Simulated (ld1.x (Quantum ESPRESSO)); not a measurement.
# O (Z = 8): PAW pseudisation with PBE, fully relativistic reference atom.

- Element: O (Z = 8)
- Generator: ld1.x (Quantum ESPRESSO) 7.5
- Type: PAW
- Functional: PBE
- Relativity: fully relativistic
- Frozen core: [He]
- Valence charge: 6
- Reference configuration: 2s2 2p4
- Partial waves: 2s (bound): rcut 0.60, rcutus 0.80 bohr; 2s channel at -0.4 Ry: rcut 0.60, rcutus 0.80 bohr; 2p (bound): rcut 1.10, rcutus 1.40 bohr; 2p channel at -0.3 Ry: rcut 1.10, rcutus 1.40 bohr; 3d channel at 0.05 Ry: rcut 1.20, rcutus 1.35 bohr; 3d channel at 0.5 Ry: rcut 1.20, rcutus 1.35 bohr
- Local potential: all-electron potential smoothed inside 0.90 bohr (lloc = -1)
- Core correction: Bessel-smoothed model core, default radius (core density twice the valence density)
- Augmentation charge: PSQ, inside the norm-conserving radii

Open shells are filled in proportion to 2j + 1 (rel_dist='average').

All-electron outer shells of the reference configuration (PBE, scalar-relativistic, ld1.x):

```
shell  level (eV)  outermost node (bohr)  outermost maximum (bohr)
   1s     -514.70                      –                      0.13
   2s      -23.96                   0.28                      0.87
   2p       -9.03                      –                      0.82
```

Calculated quality:

```
Largest excitation error                  : -4.7 meV (all-electron minus pseudo) for 2s2 2p1, out of 7 test configurations
Density cutoff estimated by the generator : 688 Ry
```

The ghost test of this file was not conclusive.

Generation and tests took about 1.8 s on one core of a shared server CPU.
